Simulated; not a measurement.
Saddle point of C2H4ClI, closed shell (C₂H₄ClI (CC(Cl)I) → C₂H₃Cl (C=CCl) + HI; bonds formed: I1–H8; bonds broken: I1–C2, C5–H8), PBE0-D4/def2-TZVP structure:

```xyz
8
angstrom
I -2.3677 -0.8344 1.0473
C 0.0866 -0.0292 -0.8441
Cl 0.6220 -1.4014 -1.6107
H -0.7092 0.4987 -1.3551
C 0.5962 0.3918 0.4015
H 0.5264 1.4676 0.5620
H 1.5289 -0.0665 0.7171
H -0.2831 -0.0265 1.0819
```

Energies are electronic, without zero-point energy. Barriers and step energies count from the start structure reached by relaxing down the imaginary mode; all methods use the PBE0-D4 structures, on which another method's saddle can fall below an end. Basis: def2-TZVPP, with def2-QZVPP for the basis limit; cores frozen in the correlated methods. Filled d shells of the heavier atoms are correlated. Core potentials replace the inner electrons of the atoms past krypton. The def2 sets are not built for correlating such inner shells, so the correlated values are less sure here. B3LYP uses VWN-RPA correlation. Extrapolation: Hartree–Fock as exp(−7.88 √X), correlation as X^−2.97.

| method | barrier (eV) | step energy (eV) |
| --- | --- | --- |
| SPW92 | 1.809 | 1.070 |
| PBE-D4 | 1.786 | 0.881 |
| BLYP-D4 | 1.691 | 0.709 |
| r2SCAN-D4 | ? | 0.893 |
| B97M-V | 1.988 | 0.824 |
| PBE0-D4 | 2.114 | 0.958 |
| B3LYP-D4 | 1.965 | 0.782 |
| r2SCAN0-D4 | 2.153 | 0.951 |
| BHLYP-D4 | 2.296 | 0.868 |
| CAM-B3LYP-D4 | 2.235 | 0.813 |
| wB97X-V | ? | 0.945 |
| wB97M-V | 2.349 | 0.874 |
| B2PLYP | 2.136 | 0.809 |
| PBE-QIDH | 2.413 | 1.024 |
| RPA on PBE | 2.210 | 0.851 |
| HF | 2.416 | 0.661 |
| MP2 | ? | 0.993 |
| CCSD | 2.529 | 0.834 |
| CCSD(T) | 2.371 | 0.851 |

Question: Fill in the withheld barriers. (An estimate is asked for; the value comes from the calculation.)

Answer: By the calculation: wB97X-V 2.448; MP2 2.629; r2SCAN-D4 1.898 eV. Each is the energy of the saddle less that of the start structure, by the same method.

For comparison, the barrier by CCSD(T) at an estimated basis limit (MP2 extrapolated from triple and quadruple zeta, plus CCSD(T) − MP2 in triple zeta) is 2.377 eV.

The T1 diagnostic stays at or below 0.041. The T1 diagnostic is large here, which may signal multireference character or strong orbital relaxation, so CCSD(T) is less sure.

For scale, one of the runs: CCSD(T)/def2-TZVPP, 210 basis functions, launched by `dft run in.yaml --threads 4 --pin off --events-out ev --progress --plain --max-ram 9574MiB`. Hardware: 4 CPU threads of a Oxide Virtual Turin-like, shared host. Wall time 78 s; peak host memory 3.3 GiB.
